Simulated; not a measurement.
Reactions of `C[SiH2][SiH2]CF`.

Isolated molecules relaxed with PBE0-D4/def2-TZVP; ΔE leaves out vibrations. CCSD(T)/CBS is the MP2 limit (def2-TZVPP, def2-QZVPP) plus CCSD(T) − MP2 in def2-TZVPP, frozen cores. This one scheme is used for every species. Double bonds are as drawn, so ΔE can hold a change between cis and trans. DFT in def2-TZVPP. Elements past krypton have def2 core potentials. For Te outer-core shells are correlated without core-valence functions, which leaves a few kJ/mol of doubt a bond. Each species was taken in one conformer, which may not be the lowest.

| reaction | PBE-D4 (eV) |
| --- | --- |
| `C[SiH2][SiH2]CF` + `O=C/C=C\O` → `O[SiH2][SiH2]CF` + `C/C=C\C=O` | -0.29 |
| `C[SiH2][SiH2]CF` + H₂Te → `C[SiH2][SiH2][TeH]` + `CF` | -0.92 |
| `C[SiH2][SiH2]CF` → `CC[SiH](F)[SiH3]` | -1.84 |
| `C[SiH2][SiH2]CF` + H–F → `C[SiH2][SiH2]F` + `CF` | -1.33 |
| `C[SiH2][SiH2]CF` + H₂O → `O[SiH2][SiH2]CF` + CH₄ | -0.79 |
| `C[SiH2][SiH2]CF` + H₂ → `FC[SiH2][SiH3]` + CH₄ | -0.27 |
| `C[SiH2][SiH2]CF` → `C[SiH](C)[SiH2]F` | -2.27 |
| `C[SiH2][SiH2]CF` + H–F → `FC[SiH2][SiH2]F` + CH₄ | -1.22 |
| `C[SiH2][SiH2]CF` + H₂ → `C[SiH2][SiH2]C` + H–F | -1.27 |
| `C[SiH2][SiH2]CF` → `CC[SiH2][SiH2]F` | -1.73 |

Give the CCSD(T)/CBS values in the same order. (Estimate.)

Computed: -0.67, -0.97, -2.04, -1.45, -0.84, -0.29, -2.47, -1.29, -1.42, -1.94 eV.

Largest T1 diagnostic: 0.018, for `O=C/C=C\O`.

Wall-clock times of runs on species here (2 to 14 atoms): PBE-D4/def2-TZVPP single point (18 runs), 0.1 to 5.5 s each; PBE0-D4/def2-TZVP vibrational analysis (14 runs), 0.15 s to 6.3 min each. They ran on 2 to 4 threads of various AMD EPYC, Arm Neoverse and Intel Xeon processors (where recorded). Some hosts were shared, so the times are rough. The program was a development build.
